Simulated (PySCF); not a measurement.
Compound: C₇H₇O₂ (charge -1).
SMILES: `c1([O-])c(C2CC2)cco1`

The closed-shell SCF was solved with PySCF and density fitting under several settings on one GFN2-xTB geometry (grid level 2 and gas phase unless stated).

```
                                                            settings  basis functions  SCF cycles     E (Eh)  HOMO (eV)  LUMO (eV)
                                                       PBE0/pcSseg-1              188          15  -420.8698       0.42       5.10
                                                      PW91/def2-SVPD              242          19  -420.9740       1.04       3.18
                           B97-D/pcSseg-1, IEF-PCM dimethylsulfoxide              188          17  -421.1350      -2.88       0.89
B3LYP/ANO-RCC-VDZP, grid level 3, fitting basis def2-universal-jkfit              161          14  -421.5143       0.73       3.48
                                    PBE/pcSseg-1, level shift 0.2 Eh              188          14  -420.8558       1.41       4.30
```

**Question.** Estimate the rows for these settings: (1) revPBE/6-31G*, grid level 1; (2) wB97X-D/cc-pVDZ, energy threshold 1e-11 Eh; (3) wB97X-D/pcseg-1, grid level 3.

**Answer.** 
```csv
settings,basis functions,SCF cycles,E (Eh),HOMO (eV),LUMO (eV)
"revPBE/6-31G*, grid level 1",140,14,-421.2492,2.05,5.73
"wB97X-D/cc-pVDZ, energy threshold 1e-11 Eh",161,15,-421.2630,-0.97,7.53
"wB97X-D/pcseg-1, grid level 3",161,14,-421.1634,-1.34,6.91
```

**Question.** Over all rows, what range does the HOMO–LUMO gap span?

**Answer.** From 2.14 eV (PW91/def2-SVPD) to 8.50 eV (wB97X-D/cc-pVDZ, energy threshold 1e-11 Eh). The functional of the narrowest has no exact exchange, that of the widest range-separated exact exchange.

**Question.** Compare two rows with the functional wB97X-D: wB97X-D/cc-pVDZ, energy threshold 1e-11 Eh and wB97X-D/pcseg-1, grid level 3. Which energy is lower, and by how much?

**Answer.** wB97X-D/cc-pVDZ, energy threshold 1e-11 Eh (161 functions) lies 0.0996 Eh or 62 kcal/mol below wB97X-D/pcseg-1, grid level 3 (161 functions).

B97-D and wB97X-D ran without the empirical dispersion term, which would shift the total energy alone. Cycle counts include a coarse-grid stage where the run had one. All basis functions are spherical, in the Pople sets too. ANO-RCC sets were contracted for a scalar-relativistic Hamiltonian, but ran non-relativistically here. The HOMO energy is positive at B3LYP/ANO-RCC-VDZP, PBE/pcSseg-1, PBE0/pcSseg-1, PW91/def2-SVPD and revPBE/6-31G*; such an orbital is held in place by the finite basis. One conformer (not necessarily the lowest) at the GFN2-xTB geometry, without vibrations or thermal averaging.

The values belong to the conformer `[O-:1][c:2]1[o:3][cH:4][cH:5][c:6]1[CH:7]1[CH2:8][CH2:9]1`: C5–C6–C7–C8 -36°.

Time and hardware: 8 timed runs behind this (inputs of 16 atoms) needed 19 to 63 s of wall time each (median 34 s), on one thread of Arm Neoverse V2. Of these: revPBE/6-31G* indirect spin-spin coupling, 19 s; B97-D/pcSseg-1 NMR shielding, 23 s; PBE0/pcSseg-1 NMR shielding, 32 s; PBE/pcSseg-1 indirect spin-spin coupling, 37 s; wB97X-D/cc-pVDZ indirect spin-spin coupling, 39 s; PW91/def2-SVPD NMR shielding, 63 s. Each time covers all that its run computed. The hosts were shared with other jobs.
